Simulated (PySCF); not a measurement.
The multiplicity was assumed; other spin states weren't computed. def2 core potentials replace the inner electrons of Ru.

Excitations are Tamm–Dancoff values on a coarser integration grid. The basis has no diffuse functions, so Rydberg states are missing or too high.

H15N7Ru (charge +2), start 2 (charge 2, multiplicity 1)

All values below come from TPSSh-D3(BJ)/def2-TZVP // PBE-D3(BJ)/def2-SVP run with PySCF.

The HOMO is -13.45 eV, the LUMO comes out as -8.39 eV and the HOMO–LUMO gap comes out as 5.06 eV. The S1 excitation (TDA) comes out as 3.75 eV and the S1 oscillator strength is 0.000. The T1 excitation (TDA) is 3.11 eV and the S1–T1 gap (TDA) is 0.64 eV. The charge on the central atom (Mulliken) is 0.44 e and the total energy comes out as -487.0162 Ha. The cost is roughly 100 core-minutes.

```xyz
23

Ru     0.0013     0.0004     0.1989
N      2.1557     0.0048     0.2001
H      2.5421    -0.5106     1.0097
H      2.6149    -0.4157    -0.6253
H      2.5808     0.9441     0.2812
N     -2.1530    -0.0049     0.2245
H     -2.6180     0.6359    -0.4413
H     -2.5914    -0.9241     0.0441
H     -2.5212     0.2716     1.1511
N     -0.0035     2.1546     0.2192
H      0.5978     2.6195    -0.4823
H     -0.9324     2.5895     0.0873
H      0.3199     2.5271     1.1287
N      0.0055    -2.1547     0.2034
H     -0.5707    -2.6113    -0.5241
H      0.9387    -2.5888     0.1020
H     -0.3512    -2.5349     1.0971
N     -0.0090     0.0020    -1.9729
H     -0.9507     0.0425    -2.3982
H      0.4952     0.7951    -2.4046
H      0.4237    -0.8335    -2.4023
N      0.0117    -0.0042     2.0864
N      0.0144    -0.0066     3.2198
```
Charge +2, spin multiplicity 1.
